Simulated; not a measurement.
All-electron atom: neutral protactinium in [Rn] 5f1 6d2 7s2 (not the ground configuration). All-electron calculation, scalar-relativistic Kohn-Sham, SCAN, spin-unpolarised, spherical densities, finite nucleus; meta-GGA in the generalised Kohn-Sham scheme; Fermi nuclear charge, rms radius 5.6995 fm. Program: a radial shooting solver on a logarithmic mesh with Libxc functionals.

Radial electron density D(r) = 4 pi r^2 rho(r):

```
   r/bohr * D(r) (the largest magnitude, 178, reaches the edge; | marks zero)
0.0005508 |  *
0.0006463 |   *
0.0007585 |   *
0.0008901 |     *
 0.001045 |      *
 0.001226 |       *
 0.001438 |         *
 0.001675 |           *
 0.001965 |              *
 0.002306 |                 *
 0.002706 |                    *
 0.003176 |                       *
 0.003727 |                           *
 0.004373 |                              *
 0.005132 |                                  *
 0.006023 |                                     *
 0.007068 |                                       *
 0.008294 |                                        *
 0.009733 |                                       *
  0.01133 |                                      *
   0.0133 |                                     *
   0.0156 |                                   *
  0.01831 |                                   *
  0.02149 |                                    *
  0.02522 |                                        *
  0.02959 |                                              *
  0.03473 |                                                   *
  0.04075 |                                                      *
  0.04782 |                                                     *
  0.05612 |                                                 *
  0.06586 |                                            *
  0.07729 |                                           *
  0.08998 |                                             *
   0.1056 |                                                  *
   0.1239 |                                                    *
   0.1454 |                                               *
   0.1706 |                                      *
   0.2002 |                               *
    0.235 |                                *
   0.2758 |                                    *
   0.3236 |                                    *
   0.3798 |                             *
   0.4457 |                   *
    0.523 |             *
   0.6137 |           *
   0.7145 |          *
   0.8384 |        *
   0.9839 |      *
    1.155 |    *
    1.355 |  *
     1.59 |  *
    1.866 | *
     2.19 |*
     2.57 |*
    3.016 |*
    3.539 *
    4.153 *
    4.835 *
    5.673 *
    6.658 *
    7.813 *
    9.169 *
    10.76 *
    12.63 *
```

D(r) has 4 maxima, at r = 0.00877, 0.0431, 0.120, 0.299 bohr, and minima at 0.0176, 0.0761, 0.212 bohr, inside which lie 1.85, 10.87, 30.03 electrons.

Run time: the calculation behind this took 0.16 s on one thread (processor not recorded).
